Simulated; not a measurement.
Two spin states of each member, B-XY, Y = hydroxy. Isolated molecules, 0 K electronic values unless said otherwise. Strings in code marks are SMILES.

Quantity: adiabatic spin-state energy, in eV. Coupled cluster starts from unrestricted HF for open shells and from restricted HF for singlets.

Starting species: `[N+]([B-]O)#[C-]` (charge -1, multiplicity 1). Species formed or compared: `[C-]#[N+][B-]O`: multiplicity 3 minus multiplicity 1 (charge -1, multiplicity 3), with this geometry (Å):

```xyz
5

C      2.0468    -0.5644    -0.1319
N      1.0234     0.0669    -0.0088
B     -0.1399     0.8129     0.1360
O     -1.4729     0.3196     0.0799
H     -1.4574    -0.6350    -0.0752
```

Problem. What adiabatic spin-state energy does HSE06/aug-cc-pVTZ // B3LYP-D3(BJ)/def2-TZVPD give?

Solution. 0.79 eV.
